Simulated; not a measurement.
Reactions of `O=C[SiH2][SiH3]`.

Isolated molecules relaxed with PBE0-D4/def2-TZVP; ΔE leaves out vibrations. CCSD(T)/CBS adds triple-zeta CCSD(T) − MP2 to the extrapolated MP2 energy (def2 sets, frozen cores). This one scheme is used for every species, atoms too. No spin–orbit coupling; open shells (•) take unrestricted orbitals. Spin–orbit coupling would lower the free atoms: a little for C, O, Si. def2 core potentials past Kr. Bonds to Br, Ge, In are less sure, by a few kJ/mol each and by 10 to 20 or more in all where they break to atoms, as the def2 sets lack core-valence functions. Scalar relativity is left out up to krypton. Each species was taken in one conformer, which may not be the lowest.

Task: Order these by ΔE at CCSD(T)/CBS, lowest first. (Best estimate.)
A. `O=C[SiH2][SiH3]` + `NC(O)(F)O[SiH3]` → `O=C[SiH2][SiH2]F` + `NC(O)O[SiH3]`
B. `O=C[SiH2][SiH3]` + `O[SiH](O)[GeH3]` → `[SiH3][SiH2][GeH3]` + `O=C[SiH](O)O`
C. `O=C[SiH2][SiH3]` → C• + 6 H• + O• + 2 Si•
D. `O=C[SiH2][SiH3]` + `OCF` → `OC(F)[SiH2][SiH3]` + `C=O`
E. `O=C[SiH2][SiH3]` + `[CH3][InH2]` → `O=C[SiH2][CH2][InH2]` + SiH₄
F. `O=C[SiH2][SiH3]` + HBr → `O=C[SiH2]Br` + SiH₄
G. `O=C[SiH2][SiH3]` + CH₃NH₂ → `CN[SiH2]C=O` + SiH₄

Result: A (-135.9 kJ/mol), F (-92.4 kJ/mol), G (-51.8 kJ/mol), B (-31.0 kJ/mol), E (-18.5 kJ/mol), D (+12.4 kJ/mol), C (+3311.1 kJ/mol).

Largest T1 diagnostic: 0.016, for `O=C[SiH2][SiH3]`.

Wall-clock times of runs on species here (2 to 12 atoms): PBE0-D4/def2-TZVP relaxation (17 runs), 2 s to 2.7 min each on 2 to 4 threads, plus one NVIDIA H100 GPU for one of the runs; PBE0-D4/def2-TZVP vibrational analysis (11 runs), 3.5 s to 2.3 min each on 2 to 4 threads. They ran on various AMD EPYC and Arm Neoverse processors (where recorded). Some hosts and some GPUs were shared, and the program was a development build.
